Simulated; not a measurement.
The numbers below are computed, except where a source is named.
All-electron atom: Md XVI in [Hg] 5f6. Level of theory: Dirac Kohn-Sham, exchange-only PBE, spin-unpolarised, spherical densities, finite nucleus; open shells fill j = l - 1/2 first; Fermi nuclear charge, rms radius 5.89 fm (estimated from 0.836 A^(1/3) + 0.57 fm) (a radial shooting solver on a logarithmic mesh with Libxc functionals).

Radial electron density D(r) = 4 pi r^2 rho(r):

```
   r/bohr * D(r) (the largest magnitude, 199, reaches the edge; | marks zero)
0.0004969 |   *
0.0005739 |    *
0.0006575 |     *
0.0007593 |       *
0.0008699 |        *
 0.001005 |          *
 0.001151 |            *
 0.001329 |              *
 0.001523 |                *
 0.001759 |                   *
 0.002031 |                      *
 0.002327 |                         *
 0.002688 |                            *
 0.003079 |                                *
 0.003556 |                                   *
 0.004074 |                                      *
 0.004705 |                                         *
  0.00539 |                                           *
 0.006225 |                                            *
  0.00719 |                                             *
 0.008237 |                                             *
 0.009513 |                                           *
   0.0109 |                                          *
  0.01259 |                                        *
  0.01442 |                                       *
  0.01665 |                                       *
  0.01908 |                                        *
  0.02204 |                                           *
  0.02545 |                                               *
  0.02916 |                                                   *
  0.03367 |                                                      *
  0.03858 |                                                      *
  0.04455 |                                                    *
  0.05104 |                                                *
  0.05895 |                                             *
  0.06753 |                                            *
  0.07799 |                                               *
  0.09007 |                                                    *
   0.1032 |                                                      *
   0.1192 |                                                   *
   0.1365 |                                            *
   0.1577 |                                     *
   0.1807 |                                   *
   0.2086 |                                     *
    0.239 |                                        *
   0.2761 |                                       *
   0.3188 |                                *
   0.3653 |                       *
   0.4218 |                *
   0.4833 |              *
   0.5582 |             *
   0.6395 |             *
   0.7385 |          *
   0.8461 |       *
   0.9771 |    *
    1.128 |  *
    1.293 |*
    1.493 |*
    1.711 *
    1.976 *
    2.263 *
    2.614 *
    2.995 *
```

D(r) has 4 maxima, at r = 0.00731, 0.0365, 0.103, 0.251 bohr, and minima at 0.0157, 0.0644, 0.181 bohr, inside which lie 2.13, 10.77, 30.25 electrons.

The calculation behind this took 0.24 s of wall time on one thread (processor not recorded).
